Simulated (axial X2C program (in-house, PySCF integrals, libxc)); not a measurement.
## How long does SgH take?

A bond scan computed with an in-house relativistic program for diatomic molecules. Basis: Sg dyall-cv3z [15s16p12d9f4g], H dyall-v3z [6s2p1d] (cores contracted in-house).

The run was started with this input:
```json
{"zs": [106, 1], "q": 0, "bas": ["dyall-cv3z", "dyall-v3z"], "levels": ["PBE0", "HF", "LDA"], "cc": true, "r0": 1.75, "thr": -1.0, "nmax": 90, "npts": 10, "nst": 2, "ntry": 6}
```
```bash
python so2c.py task.json out
```

Keys: zs atomic numbers; q charge; bas basis sets; levels methods; cc coupled cluster on or off; r0 starting distance in Å; thr threshold in hartree for freezing inner shells (an s shell follows its p shell); nmax most natural virtual spinors; npts points on the curve; nst determinants followed; ntry starts of the search. HF also brings MP2.

Hardware: 1 thread of Arm Neoverse V2 (shared host).

Wall time of one point of each curve, integrals apart:

```
Hamiltonian                               level  points  seconds a point
  spin-free                                PBE0       7              1.5
  spin-free                                  HF       7              1.2
  spin-free  CCSD(T) (7 electrons, 82 virtuals)       7              2.3
  spin-free                                 LDA       7             0.61
         2c                                PBE0       7              3.1
         2c                                  HF       7              2.8
         2c  CCSD(T) (7 electrons, 90 virtuals)       7              5.2
         2c                                 LDA       7             0.78
```

The rest:

Search with its distance optimisation 66 s, atoms 30 s, whole task 230 s. Coupled cluster runs on the points near the minimum only. The program drops outer points, and coupled cluster, when its time limit (not in the input) nears; MP2, further determinants and curves that did not converge are not in the table.
